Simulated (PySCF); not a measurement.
Ge2BH6NCl2O

Ge2BH6NCl2O is a molecule, neutral, singlet. The structure, one conformer, was relaxed in the gas phase by PBE0-D3(BJ)/def2-SVP. No frequency run checks that it is a minimum.

SMILES: ClB(Cl)O[N]([GeH3])[GeH3]

```xyz
13

Ge   -1.054    0.807   -1.182
N     0.216    0.099   -0.011
Ge    2.025    0.527    0.065
O     0.010   -0.898    0.951
B    -1.092   -1.551    1.313
Cl   -0.916   -2.751    2.581
Cl   -2.681   -1.279    0.598
H    -1.624   -0.250   -2.140
H    -0.149    1.787   -1.951
H    -2.166    1.576   -0.454
H     2.238    1.613   -0.997
H     2.849   -0.736   -0.242
H     2.353    1.041    1.477
```
Atom numbers follow the order of the file, from 1.

Shieldings: GIAO PBE0/pcSseg-1. Shifts are against computed references at the same level: H TMS (σ 31.27 ppm). Core levels by delta-SCF with SCAN, pcX-2 on the ionised atom and pcseg-1 elsewhere, spin-free X2C (2p3/2 is the spin-free 2p value less a third of a first-order spin-orbit splitting); from the vacuum level, for chosen atoms.

Task: Give the shieldings and core levels atom by atom.

Result: 
| atoms | bonded to | σ (ppm) | δ (ppm) | core level (eV) |
| --- | --- | --- | --- | --- |
| Ge1 | 1 N + 3 H | 1451.7 | - | - |
| N2 | 2 Ge + 1 O | 108.9 | - | 1s 405.44 |
| Ge3 | 1 N + 3 H | 1437.8 | - | - |
| O4 | 1 B + 1 N | 119.7 | - | 1s 539.66 |
| B5 | 2 Cl + 1 O | 70.9 | - | - |
| Cl6 | 1 B | 790.2 | - | 2p3/2 206.22 |
| Cl7 | 1 B | 798.9 | - | 2p3/2 206.45 |
| H8 H9 H10 | 1 Ge | 25.95 | 5.32 | - |
| H11 H12 H13 | 1 Ge | 26.30 | 4.97 | - |

Values are those of this one static structure, with the three H of a rotating XH3 group averaged; atoms that internal rotation interchanges would show their mean in an NMR spectrum.

Core levels of B5 are left out, their hole states being strongly spin-contaminated.

Task: By CAM-B3LYP/def2-SVPD (TDDFT singlets, Tamm-Dancoff triplets, ionisation by delta-SCF), where does absorption start, and what does vertical ionisation take?

Result: The lowest singlet lies at 5.52 eV (f 0.004), the strongest of the first 6 at 5.85 eV (f 0.146), the lowest triplet at 4.87 eV; vertical ionisation takes 8.60 eV.

Shieldings and excitations lack spin-orbit coupling, which matters at and next to atoms heavier than Zn.

The 3 runs behind this took 4.9 min in all, one thread each of Arm Neoverse V1 on a shared host, launched as `OMP_NUM_THREADS=1 python cluster_run.py task.json out`.
